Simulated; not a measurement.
All-electron atom: Ni II in [Ar] 3d9.

Calculated with a radial shooting solver on a logarithmic mesh with Libxc functionals: scalar-relativistic Kohn-Sham, revPBE, spin-polarised, spherical densities, finite nucleus; open shells are filled with parallel spins first; Fermi nuclear charge, rms radius 3.7757 fm.

Energy parts (Ry):
| part | energy |
|---|---|
| total | -3040.91840 |
| kinetic | 3083.10929 |
| electron-nucleus | -7291.33188 |
| Hartree | 1294.25545 |
| exchange-correlation | -126.95126 |

Orbitals (lengths in bohr, moments of r in powers of bohr):
1s down: occ. 1; eigenvalue (Ry) -603.8709; <1/r> 28.10; <r^4> 0.00003981
1s up: occ. 1; eigenvalue (Ry) -603.8707; <1/r> 28.10; <r^4> 0.00003981
2s up: occ. 1; eigenvalue (Ry) -72.36764; <1/r> 6.071; <r^4> 0.008723
2s down: occ. 1; eigenvalue (Ry) -72.32986; <1/r> 6.074; <r^4> 0.008709
2p up: occ. 3; eigenvalue (Ry) -62.27435; <1/r> 5.957; <r^4> 0.006559
2p down: occ. 3; eigenvalue (Ry) -62.24617; <1/r> 5.959; <r^4> 0.006546
3s up: occ. 1; eigenvalue (Ry) -8.43799; <1/r> 1.909; <r^4> 0.6695
3s down: occ. 1; eigenvalue (Ry) -8.35957; <1/r> 1.907; <r^4> 0.6725
3p up: occ. 3; eigenvalue (Ry) -5.53010; <1/r> 1.757; <r^4> 0.9498
3p down: occ. 3; eigenvalue (Ry) -5.45300; <1/r> 1.754; <r^4> 0.9580
3d up: occ. 5; eigenvalue (Ry) -0.97623; <1/r> 1.314; <r^4> 7.462
3d down: occ. 4; eigenvalue (Ry) -0.90764; <1/r> 1.299; <r^4> 8.505
4s up: occ. 0; eigenvalue (Ry) -0.84558; <1/r> 0.4827; <r^4> 115.1
4s down: occ. 0; eigenvalue (Ry) -0.82643; <1/r> 0.4761; <r^4> 121.3
4p up: occ. 0; eigenvalue (Ry) -0.47667; <1/r> 0.3562; <r^4> 371.6
4p down: occ. 0; eigenvalue (Ry) -0.46660; <1/r> 0.3498; <r^4> 396.5

The highest occupied level is 3d down at -12.349 eV. Spin moment in Bohr magnetons: 1. The density falls to 0.001 e/bohr^3 at r = 3.38 bohr. The electron density at the nucleus is 1.978e+04 e/bohr^3 (large components only).

Run time: the run behind this took 0.26 s of wall time on one thread (processor not recorded).
